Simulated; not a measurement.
Reactions of C3H7BO2 (`CBOC(C)=O`).

Program: an electronic-structure code. Geometries: PBE0-D4/def2-TZVP. ΔE: electronic, gas phase. CCSD(T)/CBS adds triple-zeta CCSD(T) − MP2 to the extrapolated MP2 energy (def2 sets, frozen cores). This one scheme is used for every species. DFT in def2-TZVPP. For Ga outer-core shells are correlated without core-valence functions, which leaves a few kJ/mol of doubt a bond. Scalar relativity is left out up to krypton. One conformer a species, not always the lowest.

```json
{"reaction": "`CBOC(C)=O` + CH₃OH → `COC(C)=O` + `CBO`", "CCSD(T)/CBS(def2) (kcal/mol)": "-11.2"}
{"reaction": "`CBOC(C)=O` + `C=CN[SiH2]Cl` → `C=CN(C)[SiH2]Cl` + `BOC(C)=O`", "CCSD(T)/CBS(def2) (kcal/mol)": "18.0"}
{"reaction": "`CBOC(C)=O` + `NCS` → `CBSCN` + `CC(=O)O`", "CCSD(T)/CBS(def2) (kcal/mol)": "?"}
{"reaction": "`CBOC(C)=O` + `[SiH3]N[SiH3]` → `CBN([SiH3])[SiH3]` + `CC(=O)O`", "CCSD(T)/CBS(def2) (kcal/mol)": "-1.3"}
{"reaction": "`CBOC(C)=O` + `BS` → `BSBC` + `CC(=O)O`", "CCSD(T)/CBS(def2) (kcal/mol)": "?"}
{"reaction": "`CBOC(C)=O` + `[SiH3]BCl` → `CBB([SiH3])Cl` + `CC(=O)O`", "CCSD(T)/CBS(def2) (kcal/mol)": "28.5"}
{"reaction": "`CBOC(C)=O` + `FB(F)S` → `CSB(F)F` + `BOC(C)=O`", "CCSD(T)/CBS(def2) (kcal/mol)": "14.9"}
{"reaction": "`CBOC(C)=O` + H₂S → `CBS` + `CC(=O)O`", "CCSD(T)/CBS(def2) (kcal/mol)": "?"}
{"reaction": "`CBOC(C)=O` + `C[O][GaH][OH]` → `C[O][GaH][O]C` + `CBOC=O`", "CCSD(T)/CBS(def2) (kcal/mol)": "22.5"}
{"reaction": "`CBOC(C)=O` + `CC=N` → `C/C=N/C(C)=O` + `CBO`", "CCSD(T)/CBS(def2) (kcal/mol)": "-2.7"}
```

Q: Fill in the missing values. (Estimate.)

A: Computed: `CBOC(C)=O` + `NCS` → `CBSCN` + `CC(=O)O`: -0.6 kcal/mol; `CBOC(C)=O` + `BS` → `BSBC` + `CC(=O)O`: +10.2 kcal/mol; `CBOC(C)=O` + H₂S → `CBS` + `CC(=O)O`: +3.9 kcal/mol.

Largest T1 diagnostic: 0.015, for `BOC(C)=O`.

Wall-clock times of runs on species here (3 to 15 atoms): PBE0-D4/def2-TZVPP single point (25 runs), 0.25 to 9.5 s each on 2 to 4 threads, plus one NVIDIA H100 GPU for one of the runs; PBE0-D4/def2-TZVP vibrational analysis (23 runs), 2.9 s to 3.5 min each on 2 to 4 threads, plus one NVIDIA H100 GPU for 4 of the runs. They ran on various AMD EPYC, Arm Neoverse and Intel Xeon processors (where recorded). Some hosts and some GPUs were shared, so the times are rough. The program was a development build.
